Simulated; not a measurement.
Input (B3LYP/def2-TZVPD):

Input:
```yaml
crystal:
  periodic: [false, false, false]
  atoms:
    - {symbol: Y, position_ang: [0.49225411, -0.23530541, -0.28512371]}
    - {symbol: Cl, position_ang: [-0.65135885, 1.69621407, -0.99974866]}
    - {symbol: Cl, position_ang: [-0.47792998, -1.15639578, 1.65385600]}
basis:
  gaussian:
    orbitals: def2-TZVPD
hamiltonian:
  xc: {name: B3LYP}
total_charge: 1
output: {forces: true}
```

Output:

```
Functional definition: B3LYP
integrals: 0.06 GiB planned
959 factors; their error is unknown
mean field: 0.50 GiB planned
mean field evaluation 1: about -26079.6237 eV, gradient 5.4e1 eV
mean field evaluation 2: about -25922.0069 eV, gradient 2.5e2 eV
mean field evaluation 4: about -26086.9314 eV, gradient 1.1e1 eV
mean field evaluation 8: about -26087.2757 eV, gradient 1.1e-1 eV
mean field evaluation 16: about -26087.3336 eV, gradient 8.0e-5 eV
mean field -26087.33358927 eV, -958.6918267757 hartree, gradient 2.4e-5 eV, S^2 0.000000; 0 other end points of the search recorded, 0 dependent functions left out
the calculation of the forces begins
reference -26087.33385729 eV, -958.6918366254 hartree; 22, 22 occupied and 110, 110 virtual orbitals, 959 factors
Total energy: -26087.33385729 eV, -958.6918366254 hartree
Atom 0 at     0.492254    -0.235305    -0.285124 Å, force     0.015220    -0.007275    -0.008816 eV/Å
Atom 1 at    -0.651359     1.696214    -0.999749 Å, force    -0.009664     0.037421    -0.027019 eV/Å
Atom 2 at    -0.477930    -1.156396     1.653856 Å, force    -0.005556    -0.030146     0.035835 eV/Å
Dipole moment:     1.164968    -0.556874    -0.674774 e Å
```

The spin state was set by rule; other spins were not relaxed.
